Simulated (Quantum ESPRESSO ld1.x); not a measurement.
Species: Ra V. Configuration: [Hg] 6p4. Calculated with ld1.x of Quantum ESPRESSO 7.5: scalar-relativistic Kohn-Sham, PBE, spin-unpolarised, spherical densities, point nucleus.

Radial electron density D(r) = 4 pi r^2 rho(r):

| r (bohr) | D(r) (e/bohr) |
|---|---|
| 0.002485 | 54.65 |
| 0.00287 | 63.59 |
| 0.003341 | 73.75 |
| 0.003859 | 83.80 |
| 0.004493 | 94.46 |
| 0.005188 | 104.1 |
| 0.005992 | 112.6 |
| 0.006976 | 119.7 |
| 0.008056 | 124.0 |
| 0.009378 | 125.5 |
| 0.01083 | 124.0 |
| 0.01251 | 120.3 |
| 0.01456 | 115.2 |
| 0.01682 | 111.4 |
| 0.01958 | 110.9 |
| 0.02261 | 115.5 |
| 0.02611 | 125.9 |
| 0.0304 | 141.5 |
| 0.03511 | 156.9 |
| 0.04087 | 168.3 |
| 0.0472 | 170.1 |
| 0.05451 | 162.1 |
| 0.06346 | 147.6 |
| 0.07329 | 136.5 |
| 0.08464 | 135.4 |
| 0.09854 | 146.1 |
| 0.1138 | 159.0 |
| 0.1325 | 161.3 |
| 0.153 | 145.8 |
| 0.1767 | 120.0 |
| 0.2057 | 99.37 |
| 0.2376 | 97.53 |
| 0.2766 | 108.5 |
| 0.3194 | 114.0 |
| 0.3689 | 103.1 |
| 0.4294 | 77.86 |
| 0.4959 | 54.38 |
| 0.5773 | 39.99 |
| 0.6668 | 35.01 |
| 0.77 | 32.00 |
| 0.8964 | 26.50 |
| 1.035 | 19.67 |
| 1.205 | 13.39 |
| 1.392 | 9.482 |
| 1.607 | 7.050 |
| 1.871 | 5.059 |
| 2.161 | 3.302 |
| 2.516 | 1.741 |
| 2.906 | 0.7650 |
| 3.356 | 0.2649 |
| 3.907 | 0.06394 |
| 4.512 | 0.01188 |
| 5.252 | 0.001338 |
| 6.066 | 0.0001090 |

D(r) has 4 maxima, at r = 0.00930, 0.0450, 0.125, 0.314 bohr, and minima at 0.0185, 0.0800, 0.225 bohr, inside which lie 1.85, 10.93, 30.15 electrons.

The run behind this took 1.2 s of wall time on one thread (processor not recorded).
